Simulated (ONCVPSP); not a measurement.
# How hard is this thulium ONCV potential?

- Element: thulium
- Generator: ONCVPSP 4.0.1
- Type: optimised norm-conserving Vanderbilt (ONCV)
- Functional: LDA (Perdew-Wang 92)
- Relativity: scalar-relativistic
- Frozen core: [Kr] 4d10
- Valence charge: 23
- Reference configuration: 4f13 5s2 5p6 6s1.75 6p0.25
- Partial waves: 5s+6s: rc 2.35 bohr, ncon 3, nbas 6, qcut 4.5 1/bohr, 2 projectors; 5p+6p: rc 2.05 bohr, ncon 4, nbas 8, qcut 5.5 1/bohr, 2 projectors; d scattering state at 0.09 Ha: rc 2.45 bohr, ncon 4, nbas 9, qcut 3.8 1/bohr, 2 projectors, debl 0.7 Ha; 4f: rc 1.10 bohr, ncon 4, nbas 8, qcut 14.3 1/bohr, 1 projector
- Local potential: polynomial inside 0.75 bohr (lpopt 5, dvloc0 -1 Ha)
- Core correction: Teter function fitted to the true core (icmod 2), fcfact 0.5

In the d channel the program set the typed energies aside and used 0.050, 0.750 Ha.

Problem. For each optimised wave give the share of its norm inside rc, the residual kinetic energy above qcut (Ha) and the cutoffs (Ha) for errors of 10, 1, 0.1 and 0.01 mHa per electron.

Solution.

```
         wave  norm inside rc  residual KE  10 mHa  1 mHa  0.1 mHa     0.01 mHa
           5s           0.986      2.3e-06     3.7    5.0      6.0          7.5
           6s           0.108      1.5e-05     2.7    4.0      7.9         12.2
           5p           0.866      7.7e-06     6.4    8.3      9.8         13.9
           6p           0.022      2.8e-06     3.8    6.1      7.9         10.4
d projector 1           0.079      3.4e-04     3.9    6.2     12.8         47.1
d projector 2           0.262      5.9e-03     6.6    9.6     22.3         49.4
           4f           0.804      3.1e-04    85.4   95.9    205.9  not reached
```

The occupied waves need 96 Ha and 206 Ha for 1 and 0.1 mHa. Note: ghosts flagged at negative energy: s at -353.9 eV, p at -93.9 eV; GHOST(+) flagged for d at 25.5 eV. A true bound ghost makes a file unfit for plane-wave use. Tests left out (the all-electron energies of this program are off by 10 to 40 meV for near-neutral 4f atoms).

The ONCVPSP run behind this took 6.9 s of wall time on one thread (processor not recorded).
